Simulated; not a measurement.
Ionisation ladder of zinc, from Zn22+ to Zn29+. Each ion is in the ground configuration listed by NIST, and IE = E(next ion) - E(this ion), with E = 0 for the bare nucleus. Calculated with a radial shooting solver on a logarithmic mesh with Libxc functionals: Dirac Kohn-Sham, PBE, spin-unpolarised, spherical densities, finite nucleus; open shells fill j = l - 1/2 first; Fermi nuclear charge, rms radius 3.9283 fm.

| species | configuration | E (hartree) | IE, Delta-SCF (eV) | -e(HOMO) (eV) | HOMO | IE, NIST (eV) | kind | error (eV) |
|---|---|---|---|---|---|---|---|---|
| Zn22+ | [He] 2s2 2p4 | -1428.46418 | 2086.7 | 2026.1 | 2p3/2 | 2085 | semi-emp. | +1.7 |
| Zn23+ | [He] 2s2 2p3 | -1351.78070 | 2209.2 | 2147.6 | 2p3/2 | 2214 | semi-emp. | -4.8 |
| Zn24+ | [He] 2s2 2p2 | -1270.59393 | 2363.2 | 2299.7 | 2p1/2 | 2358 | semi-emp. | +5.2 |
| Zn25+ | [He] 2s2 2p1 | -1183.74838 | 2491.1 | 2426.9 | 2p1/2 | 2492 | semi-emp. | -0.4 |
| Zn26+ | [He] 2s2 | -1092.20189 | 2675.5 | 2622.4 | 2s1/2 | 2670 | semi-emp. | +5.6 |
| Zn27+ | [He] 2s1 | -993.88002 | 2778.8 | 2728.1 | 2s1/2 | 2782.0 | theory | -3.1 |
| Zn28+ | [He] | -891.75923 | 11918.3 | 11689.4 | 1s1/2 | 11864.9 | theory | +53.4 |
| Zn29+ | 1s1 | -453.76988 | 12347.7 | 12144.2 | 1s1/2 | 12388.9 | theory | -41.2 |

Reference values: NIST Atomic Spectra Database (exp. = measured, semi-emp. = semi-empirical, theory = theoretical value adopted there). Errors are taken from the NIST values before rounding. The ionisation energy per charge of the ion left behind rises most, in proportion, at Zn28+ ([He]), from 99.245 to 410.98 eV. Against the entries that are not theoretical the mean signed error is +0.1 % and the largest +0.2 %. Spin polarisation and multiplet splitting are left out, so open shells lie too high by an amount that depends on their filling.

Beside tabulated values, note that spin-unpolarised runs miss the spin-polarisation part of the exchange energy of open shells.

Timing: 8 timed runs behind this took 0.02 to 0.04 s of wall time each (median 0.03 s), on one thread (processor not recorded).
